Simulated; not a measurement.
Results of a calculation; reference values are marked as such.
Species: Ra+. Configuration: [Rn] 7s1. Level of theory: Dirac Kohn-Sham, BLYP, spin-unpolarised, spherical densities, point nucleus (a radial shooting solver on a logarithmic mesh with Libxc functionals).

X-ray form factor f0, the Fourier transform of the density (f0(0) = 87):

sin(theta)/lambda (1/angstrom)  f0 (electrons)
0.05                                    85.622
0.1                                     82.249
0.15                                    78.077
0.2                                     73.758
0.25                                    69.584
0.3                                     65.699
0.4                                     58.870
0.5                                     53.032
0.6                                     47.935
0.8                                     39.658
1                                       33.397
1.25                                    27.311
1.5                                     22.578
2                                       16.646

Time and hardware: the calculation behind this took 0.26 s (wall time) on one thread (processor not recorded).
